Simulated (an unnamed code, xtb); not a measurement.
One start relaxed at several levels (xtb for GFN2-xTB, else the unnamed code in def2-TZVP; the unnamed code runs restricted): C2H8F2Si2, drawn as C[Si](C)(F)[SiH2]F.

```xyz
14

C     -1.5566    -0.3717     0.8774
Si    -0.0550    -0.5185    -0.2212
Si     0.1087     1.3052    -1.4978
F      0.2589     2.6650    -0.5123
F     -0.2055    -1.8812    -1.2026
C      1.4768    -0.6748     0.8335
H     -1.4563     0.5257     1.5219
H     -2.4659    -0.2763     0.2493
H     -1.6390    -1.2768     1.5135
H      1.2931     1.1907    -2.3615
H     -1.0992     1.4298    -2.3268
H      2.3686    -0.7595     0.1792
H      1.3966    -1.5802     1.4695
H      1.5746     0.2228     1.4780
```
Charge 0, spin multiplicity 1.

Bonds are judged by distance (1.2 times the sum of covalent radii, 1.32 for bridging hydrogen, 1.5 where pieces are held stiffly; atoms across a flat four-ring of two O, N, S or halogen bridges, and doubly bridged s-block atoms, are not joined).

```csv
level,first stationary point,lowering from it (kcal/mol),final structure,point group,C–Si bonds (Å),F–Si bonds (Å),Si–Si bonds (Å),lowest mode (cm⁻¹),"rough cost (core-s, shared machine)"
GFN2-xTB,minimum,0.0,same bonds,Cs,1.903,1.618 to 1.635,2.305,22,-
PBE,minimum,0.0,same bonds,Cs,1.874,1.633 to 1.636,2.371,34,500
PBE0,minimum,0.0,same bonds,Cs,(withheld),(withheld),(withheld),35,1000
```

Estimate the withheld PBE0 entries.


- PBE0, C–Si bonds (Å): 1.862
- PBE0, F–Si bonds (Å): 1.613 to 1.615
- PBE0, Si–Si bonds (Å): 2.360

GFN2-xTB: Another start of this set ends 8.31 kcal/mol lower at this level (F[SiH2]CC[SiH2]F; C1).
